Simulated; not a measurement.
Reactions of C$_{2}$H$_{3}$F$_{3}$ (`CC(F)(F)F`).

Isolated molecules relaxed with PBE0-D4/def2-TZVP; ΔE leaves out vibrations. CBS: MP2 limit from def2 TZ/QZ plus the TZ coupled-cluster correction, frozen cores. This one scheme is used for every species, atoms too. Functionals use def2-TZVPP. No spin–orbit coupling; open shells (•) take unrestricted orbitals. Spin–orbit coupling would lower the free atoms: a little for C, F. Elements past krypton have def2 core potentials. Bonds to Sn are less sure, by a few kJ/mol each and by 10 to 20 or more in all where they break to atoms, as the def2 sets lack core-valence functions. One conformer a species, not always the lowest.

```tsv
reaction	PBE-D4 (kJ/mol)	ωB97M-V (kJ/mol)	CCSD/CBS(def2) (kJ/mol)	PBE0-D4 (kJ/mol)	CCSD(T)/CBS(def2) (kJ/mol)
`CC(F)(F)F` + H₂O → `OC(F)(F)F` + CH₄	3	3	13	2	14
`CC(F)(F)F` → `FC(F)F` + `[CH2]` (triplet)	471	472	456	464	467
`CC(F)(F)F` + H₂ → `CC(F)F` + H–F	-33	-31	-47	-36	-45
`CC(F)(F)F` → `F[C](F)F`• + `[CH3]`•	435	457	446	436	455
`CC(F)(F)F` + `[CH3]`• → `[CH2]C(F)(F)F`• + CH₄	-3	3	7	1	6
`CC(F)(F)F` + `O[SiH](Cl)Cl` → `FC(F)(F)O[SiH](Cl)Cl` + CH₄	25	23	30	24	30
`CC(F)(F)F` → 2 C• + 3 F• + 3 H•	3294	3196	3128	3198	3182
`CC(F)(F)F` + `N=C(N)O` → `C/N=C(\N)O` + `FC(F)F`	45	52	51	47	50
`CC(F)(F)F` → `CF` + `F[C]F`	337	332	334	354	333
`CC(F)(F)F` + `C[O][SnH]([SH])[Cl]` → `C[O][SnH]([Cl])[S]C` + `FC(F)F`	41	51	48	45	46
```

Largest T1 diagnostic: 0.017, for `F[C]F`.

Wall-clock times of runs on species here (2 to 13 atoms): PBE-D4/def2-TZVPP single point (20 runs), 0.1 to 4.3 s each on 2 to 4 threads, plus one NVIDIA H100 GPU for 2 of the runs; PBE0-D4/def2-TZVP relaxation (20 runs), 0.15 to 63 s each on 2 to 4 threads, plus one NVIDIA H100 GPU for 2 of the runs. They ran on various AMD EPYC, Arm Neoverse and Intel Xeon processors (where recorded). Some hosts and some GPUs were shared, and the program was a development build.
